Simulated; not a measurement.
Correlation energies from several functionals, in hartree. Species: No [Rn] 5f14 7s2; Li [He] 2s1; Si3+ [Ne] 3s1; F2+ [He] 2s2 2p3; B+ [He] 2s2. All-electron calculation, non-relativistic Kohn-Sham, exchange-only B88, spin-polarised, spherical densities, point nucleus. Program: a radial shooting solver on a logarithmic mesh with Libxc functionals. Every spin shell is full or empty, so the densities are truly spherical. Functionals are evaluated on that one density, not self-consistently.

functional       No         Li      Si3+       F2+         B+
PW92        -10.971   -0.15059  -0.90808  -0.48629   -0.25195
VWN5        -11.013   -0.15126  -0.91276  -0.48911   -0.25292
Wigner      -5.5264   -0.10412  -0.54686  -0.27779   -0.19345
Chachiyo    -10.860   -0.14743  -0.89245  -0.47031   -0.24632
PBE         -6.6117  -0.050770  -0.39998  -0.19382  -0.091534
PBEsol      -7.3593  -0.064183  -0.47397  -0.23427   -0.11239
LYP         -5.6492  -0.053684  -0.45504  -0.21816   -0.10692
SCAN        -6.6869  -0.045870  -0.39825  -0.19576  -0.090973
r2SCAN      -6.6933  -0.045914  -0.40186  -0.19710  -0.091219
B95         -8.2679  -0.053922  -0.48027  -0.22165   -0.10593
Tao-Mo      -6.4929  -0.034404  -0.36226  -0.16733  -0.070267

Time and hardware: 5 timed runs behind this needed 0.12 to 0.49 s of wall time each (median 0.14 s), on one thread (processor not recorded).
